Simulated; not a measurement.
U III, 90 electrons, occupied as [Rn] 5f4 (the NIST ground configuration). Method: scalar-relativistic Kohn-Sham, SCAN, spin-polarised, spherical densities, finite nucleus; open shells are filled with parallel spins first (spin-orbit coupling, left out, can overturn this in heavy ions); meta-GGA in the generalised Kohn-Sham scheme; Fermi nuclear charge, rms radius 5.8571 fm; computed with a radial shooting solver on a logarithmic mesh with Libxc functionals.

Normalised radial functions P(r) = r R(r), r in bohr:

```
   r/bohr * 5d down, o 6p up, + 5f up (the largest magnitude, 1.22, reaches the edge; | marks zero, & curves that meet)
 0.002377                             &
 0.003195                             &
 0.004296                             &
 0.005776                             &o
 0.007765                             &o
  0.01044                             & o
  0.01392                             +*o
  0.01872                             +* o
  0.02517                             + *o
  0.03384                             +  o*
   0.0455                             + o   *
  0.06117                             o+       *
  0.08224                          o  | +        *
   0.1097                        o    |   +    *
   0.1475                           o | *   +
   0.1983                    *        |  o     +
   0.2666              *              |      o +
   0.3584                    *        |  o +
   0.4819                      o   +  |       *
   0.6479                 + o         |                       *
   0.8641            +               o|                          *
    1.162          +                  |           o      *
    1.562             +               |       *          o
      2.1                  +          | *             o
    2.823                      +      *        o
    3.796                          +  *  o
    5.103                            +*o
```

5d down: eigenvalue -107.99 eV, 2 radial nodes at r = 0.156, 0.427 bohr, <r> = 0.885 bohr, 90 % of the charge inside 1.29 bohr. 6p up: eigenvalue -34.728 eV, 4 radial nodes at r = 0.0595, 0.169, 0.390, 0.889 bohr, <r> = 1.84 bohr, 90 % of the charge inside 2.65 bohr. 5f up: eigenvalue -14.049 eV, 1 radial node at r = 0.439 bohr, <r> = 1.52 bohr, 90 % of the charge inside 2.50 bohr.

Run time: the run behind this took 0.47 s (wall time) on one thread (processor not recorded).
